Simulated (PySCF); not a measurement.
# 19F chemical shifts

Method: shielding tensors at PBE0/pcSseg-1 (GIAO), coordinates at the GFN2-xTB level, in PySCF (gas phase, equivalent nuclei averaged, non-relativistic, one computed conformer).

Shieldings were converted by a linear fit to measured shifts: 19F: δ = 146.13 − 0.903σ +14.6 on sp3 carbon (rms 6.0 ppm, 223 shifts, 7.0 ppm with the 5 outliers that the fit left out vs CFCl3, solution or neat liquid). Occasional misses reach two or three times the rms, and more in compound classes unlike the fitted ones.

Question: Give the 19F shifts of `CN[SiH2]/N=C/C(F)(F)C(F)(F)F`, `C=CC1=C([SiH3])[P@@]1(=O)C(F)(F)F`, `Fc1ccc2n[nH]nc2c1`.

Answer: 
| compound | environment | δ (ppm) |
| --- | --- | --- |
| [CH3:1][NH:2][SiH2:3]/[N:4]=[CH:5]/[C:6]([F:7])([F:8])[C:9]([F:10])([F:11])[F:12] | F10/11/12: fluorine of a CF3 group (×3) | -79.4 |
| [CH3:1][NH:2][SiH2:3]/[N:4]=[CH:5]/[C:6]([F:7])([F:8])[C:9]([F:10])([F:11])[F:12] | F7/8: fluorine of a CF2 group (×2) | -116.5 |
| C=CC1=C([SiH3])[P@@]1(=O)C(F)(F)F | fluorine of a CF3 group (×3) | -63.8 |
| Fc1ccc2n[nH]nc2c1 | aryl fluorine | -113.1 |

Question: Match the shifts -75.0, -107.7, -119.8, -140.8, -209.5, -219.7 ppm to `O=S(=O)(Cl)C(F)(F)F`, `C#C[C@H](CF)c1ncno1`, `Fc1cccc2cnnn12`, `CC(C)(CCF)CO[SiH3]`, `N#CCc1ccccc1F`, `C=C[C@@]1([C@@H](F)OC)CC[SiH2]1`.

Answer: -75.0: O=S(=O)(Cl)C(F)(F)F (fluorine of an SCF3 group); -107.7: Fc1cccc2cnnn12 (aryl fluorine); -119.8: N#CCc1ccccc1F (aryl fluorine); -140.8: C=C[C@@]1([C@@H](F)OC)CC[SiH2]1 (fluorine on an sp3 carbon); -209.5: C#C[C@H](CF)c1ncno1 (fluorine on an sp3 carbon); -219.7: CC(C)(CCF)CO[SiH3] (fluorine on an sp3 carbon).

Cost: 9 timed runs behind this (PBE0/pcSseg-1 NMR shielding; inputs of 8 to 24 atoms) needed 26 s to 2.6 min of wall time each (median 48 s), on one thread of various Arm Neoverse processors (where recorded). Some hosts were shared, so the times are rough.
